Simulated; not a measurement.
Consider the cleavage of the B–B bond: `CBBC` + `OC=[Se]` → `CBOC=[Se]` + `BC`.

Program: an electronic-structure code. Geometries: PBE0-D4/def2-TZVP. ΔE: electronic, gas phase. CCSD(T)/CBS adds triple-zeta CCSD(T) − MP2 to the extrapolated MP2 energy (def2 sets, frozen cores). This one scheme is used for every species. DFT in def2-TZVPP. B3LYP here is the variant with VWN-RPA as its local correlation; programs differ in this. For Se outer-core shells are correlated without core-valence functions, which leaves a few kJ/mol of doubt a bond. Scalar relativity is left out up to krypton. One conformer a species, not always the lowest.

| level | ΔE (kJ/mol) | difference from CCSD(T)/CBS |
| --- | --- | --- |
| PBE-D4 | -119.2 | 20.0 |
| PBE0-D4 | -125.0 | 14.2 |
| ωB97X-V | -133.5 | 5.7 |
| B2PLYP | -138.5 | 0.7 |
| PBE0 | -122.3 | 16.9 |
| B3LYP | -130.9 | 8.3 |
| SCS-MP2/def2-TZVPP | -145.7 | -6.5 |
| HF/def2-QZVPP | -147.0 | -7.8 |
| MP2/def2-QZVPP | -145.4 | -6.2 |
| SCS-MP2/def2-QZVPP | -144.6 | -5.4 |
| CCSD(T)/CBS | -139.2 | 0 |

Largest T1 diagnostic among the species: 0.017.

From PBE to PBE0 (25 % exact exchange), in def2-TZVPP and without D4, ΔE moves by −6.2 kJ/mol. The D4 term adds −5.2 kJ/mol with B3LYP and −2.7 kJ/mol with PBE0; it sums over pairs of atoms, weighted by their polarisabilities, and B3LYP, whose exchange is more repulsive, gets the larger term.

CCSD(T)/CBS has its own doubt, a few kJ/mol and more with outer-core shells, so smaller differences from it don't rank the levels.

Wall-clock times of runs on species here (5 to 12 atoms): PBE-D4/def2-TZVPP single point (4 runs), 1.4 to 3.2 s each; wB97X-V/def2-TZVPP single point (4 runs), 3.7 to 9.5 s each; MP2/def2-QZVPP single point (3 runs), 9 to 29 s each; CCSD(T)/def2-TZVPP single point (4 runs), 7 s to 7 min each. They ran on 2 to 4 threads of various Arm Neoverse and Intel Xeon processors (where recorded). Some hosts were shared, so the times are rough. The program was a development build.
